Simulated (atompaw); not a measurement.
## Building the PAW (atompaw) potential for bromine (PBEsol, scalar-relativistic).

* Element: bromine
* Generator: atompaw 4.2.0.5
* Type: PAW
* Functional: PBEsol
* Relativity: scalar-relativistic
* Frozen core: [Ar]
* Valence charge: 17
* Reference configuration: 3d10 4s2 4p5
* Partial waves: 4s (bound): rc 1.70 bohr; 4s channel at -0.4 Ry: rc 1.70 bohr; 4p (bound): rc 1.70 bohr; 4p channel at 0.7 Ry: rc 1.70 bohr; 3d (bound): rc 0.80 bohr; 3d channel at -4.1 Ry: rc 0.80 bohr
* Local potential: bessel scheme, radius 1.60 bohr
* Core correction: smooth core density matched at 0.95 bohr
* Augmentation charge: sinc compensation charge, radius 1.25 bohr; PAW radius 1.70 bohr; waves and projectors: custom polynom vanderbiltortho

All-electron outer shells of the reference configuration (PBEsol, scalar-relativistic, ld1.x):

```csv
shell,level (eV),outermost node (bohr),outermost maximum (bohr)
3s,-237.63,0.23,0.48
3p,-173.26,0.21,0.48
3d,-66.71,–,0.43
4s,-20.13,0.67,1.41
4p,-7.85,0.70,1.66
```

Problem. Is a potential produced?

Solution. No. atompaw 4.2.0.5 stopped with "atompaw: The overlap operator has at least one negative eigenvalue!": the overlap operator built from these waves and projectors is not positive definite.

Time and hardware: the atompaw run behind this lasted 3.2 s of wall time on one thread (processor not recorded).
